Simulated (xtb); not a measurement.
C4H9Cl, charge +2, singlet, geometry from GFN2-xTB of the parent state (a state made from the parent by changing its charge); GFN1-xTB (xtb).

Input for xtb:
```
$ xtb mol.xyz --gfn 1 --chrg 2 --uhf 0 --json

# file mol.xyz
14

C     -0.35803721     1.42919133    -0.66345402
C     -0.01241224    -0.07450110    -0.33139039
C      1.31357077    -0.40822820    -0.97257391
C     -1.17741942    -0.93407452    -0.76105632
Cl     0.12768531    -0.02109610     1.45127205
H     -0.46140612     1.48330987    -1.74626188
H     -1.29077598     1.72560022    -0.19253743
H      0.43992807     2.09095065    -0.33949680
H      2.11353085     0.25924918    -0.65572346
H      1.62046295    -1.41998125    -0.69775470
H      1.22826438    -0.35729178    -2.05588240
H     -1.29587609    -0.89013610    -1.84154992
H     -2.11539944    -0.63347510    -0.29663208
H     -1.00359029    -1.97391709    -0.47493833
```

What the program printed (banner, timings and long lists left out):

```
   ID    Z sym.   atoms
    1    6 C      1-4
    2   17 Cl     5
    3    1 H      6-14

           -------------------------------------------------
          |                Calculation Setup                |
           -------------------------------------------------

           -------------------------------------------------
          |                 G F N 1 - x T B                 |
           -------------------------------------------------

          ...................................................
          :                      SETUP                      :
          :.................................................:
          :  # basis functions                  44          :
          :  # atomic orbitals                  43          :
          :  # shells                           29          :
          :  # electrons                        30          :
          :  # halogen bonds                     0          :
          :  max. iterations                   250          :
          :  Hamiltonian                  GFN1-xTB          :
          :  restarted?                      false          :
          :  GBSA solvation                  false          :
          :  PC potential                    false          :
          :  electronic temp.          300.0000000     K    :
          :  accuracy                    1.0000000          :
          :  -> integral cutoff          0.2500000E+02      :
          :  -> integral neglect         0.1000000E-07      :
          :  -> SCF convergence          0.1000000E-05 Eh   :
          :  -> wf. convergence          0.2000000E-04 e    :
          :  Broyden damping             0.4000000          :
          :  net charge                          2          :
          :  unpaired electrons                  0          :
          ...................................................

 iter      E             dE          RMSdq      gap      omega  full diag
   1    -16.1035458 -0.161035E+02  0.883E+00    0.09       0.0  T
   2    -16.2654205 -0.161875E+00  0.472E+00    0.42       1.0  T
   3    -16.1979206  0.674999E-01  0.499E+00    0.13       1.0  T
   4    -16.3714362 -0.173516E+00  0.222E+00    0.35       1.0  T
   5    -16.4014999 -0.300637E-01  0.148E+00    0.23       1.0  T
   6    -16.4401594 -0.386595E-01  0.486E-01    0.31       1.0  T
   7    -16.4301168  0.100426E-01  0.856E-01    0.21       1.0  T
   8    -16.4436300 -0.135132E-01  0.421E-02    0.26       1.0  T
   9    -16.4436126  0.173574E-04  0.530E-02    0.27       1.0  T
  10    -16.4436514 -0.387823E-04  0.151E-02    0.27       1.8  T
  11    -16.4436545 -0.306924E-05  0.113E-03    0.27      23.6  T
  12    -16.4436544  0.868337E-07  0.263E-03    0.27      10.2  T
  13    -16.4436545 -0.113358E-06  0.155E-04    0.27     172.9  T
  14    -16.4436545 -0.422190E-09  0.473E-05    0.27     565.2  T

   *** convergence criteria satisfied after 14 iterations ***

         :::::::::::::::::::::::::::::::::::::::::::::::::::::
         ::                     SUMMARY                     ::
         :::::::::::::::::::::::::::::::::::::::::::::::::::::
         :: total energy             -16.255720922394 Eh    ::
         :: gradient norm              0.076955625439 Eh/a0 ::
         :: HOMO-LUMO gap              0.265179761501 eV    ::
         ::.................................................::
         :: SCC energy               -16.443654504467 Eh    ::
         :: -> electrostatic           0.413163294448 Eh    ::
         :: repulsion energy           0.193221018998 Eh    ::
         :: dispersion energy         -0.005287436925 Eh    ::
         :: halogen bond corr.         0.000000000000 Eh    ::
         :: add. restraining           0.000000000000 Eh    ::
         :: total charge               2.000000000000 e     ::
         :::::::::::::::::::::::::::::::::::::::::::::::::::::

           -------------------------------------------------
[...]
        14        2.0000           -0.9003095             -24.4987
        15        1.9882           -0.8902454             -24.2248 (HOMO)
        16        0.0118           -0.8805002             -23.9596 (LUMO)
        17                         -0.6643701             -18.0784
        18                         -0.5495799             -14.9548
        19                         -0.5476142             -14.9013
        20                         -0.5431324             -14.7794
        21                         -0.5419486             -14.7472
        22                         -0.5181590             -14.0998
        23                         -0.5096253             -13.8676
        24                         -0.5059031             -13.7663
        25                         -0.4695198             -12.7763
        26                         -0.4565423             -12.4231
       ...                                ...                  ...
        43                          0.0896264               2.4389
      -------------------------------------------------------------
                  HL-Gap            0.0097452 Eh            0.2652 eV
             Fermi-level           -0.8853728 Eh          -24.0922 eV

  Mulliken/CM5 charges         n(s)   n(p)   n(d)
     1C     0.01891 -0.12889   1.084  2.897  0.000
     2C     0.14583  0.11570   1.175  2.679  0.000
     3C    -0.07746 -0.22421   1.057  3.021  0.000
     4C    -0.07746 -0.22421   1.057  3.021  0.000
     5Cl    0.60127  0.59473   1.966  4.439 -0.006
     6H     0.17244  0.22571   0.828  0.000  0.000
     7H     0.13645  0.18997   0.864  0.000  0.000
     8H     0.13645  0.18997   0.864  0.000  0.000
     9H     0.14272  0.19579   0.857  0.000  0.000
    10H     0.18992  0.24252   0.810  0.000  0.000
    11H     0.13914  0.19231   0.861  0.000  0.000
    12H     0.13914  0.19231   0.861  0.000  0.000
    13H     0.14272  0.19579   0.857  0.000  0.000
    14H     0.18992  0.24252   0.810  0.000  0.000

Wiberg/Mayer (AO) data.
largest (>0.10) Wiberg bond orders for each atom

 ---------------------------------------------------------------------------
     #   Z sym  total        # sym  WBO       # sym  WBO       # sym  WBO
 ---------------------------------------------------------------------------
     1   6 C    3.794 --     7 H    0.971     8 H    0.971     6 H    0.903
                             2 C    0.615     5 Cl   0.233
     2   6 C    3.862 --     5 Cl   1.151     4 C    1.012     3 C    1.012
                             1 C    0.615
     3   6 C    3.944 --     2 C    1.012    11 H    0.957     9 H    0.925
                            10 H    0.828     5 Cl   0.129
     4   6 C    3.944 --     2 C    1.012    12 H    0.957    13 H    0.925
                            14 H    0.828     5 Cl   0.129
     5  17 Cl   1.903 --     2 C    1.151     1 C    0.233     4 C    0.129
                             3 C    0.129
     6   1 H    0.970 --     1 C    0.903
     7   1 H    0.980 --     1 C    0.971
     8   1 H    0.980 --     1 C    0.971
     9   1 H    0.979 --     3 C    0.925
    10   1 H    0.965 --     3 C    0.828
    11   1 H    0.977 --     3 C    0.957
    12   1 H    0.977 --     4 C    0.957
    13   1 H    0.979 --     4 C    0.925
    14   1 H    0.965 --     4 C    0.828
 ---------------------------------------------------------------------------

Topologies differ in total number of bonds
Writing topology from bond orders to xtbtopo.mol

 dipole moment from electron density (au)
     X       Y       Z
  -0.0290  -0.0376  -0.4346  total (Debye):    1.111

           -------------------------------------------------
          | TOTAL ENERGY              -16.255720922394 Eh   |
          | GRADIENT NORM               0.076955625439 Eh/α |
          | HOMO-LUMO GAP               0.265179761501 eV   |
           -------------------------------------------------

normal termination of xtb
```
